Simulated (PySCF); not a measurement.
B(H)2(Cl)(HNMe2) (C2H9BClN), SMILES ClB.CNC (of its parts, which are bonded in the computed structure), neutral, multiplicity 1.

Coordinates come from a B3LYP-D3(BJ)/def2-SVP optimisation. The structure was generated by enumeration; whether it is a known compound was not checked.

All values below come from PBE/def2-TZVP (PySCF).

Symmetry labels are those of the subgroup Cs that the program uses (full group Cs).

List the valence orbital energies around the gap with their symmetry. (The exact figures need the calculation; the answer reports its results.)


| orbital | symmetry | energy (eV) |
|---|---|---|
| HOMO−7 | A" | -10.51 |
| HOMO−6 | A' | -10.06 |
| HOMO−5 | A" | -9.89 |
| HOMO−4 | A' | -8.61 |
| HOMO−3 | A' | -7.88 |
| HOMO−2 | A" | -7.82 |
| HOMO−1 | A' | -6.39 |
| HOMO | A" | -5.78 |
| LUMO | A' | -0.53 |
| LUMO+1 | A' | 0.48 |
| LUMO+2 | A' | 1.12 |
| LUMO+3 | A" | 1.15 |
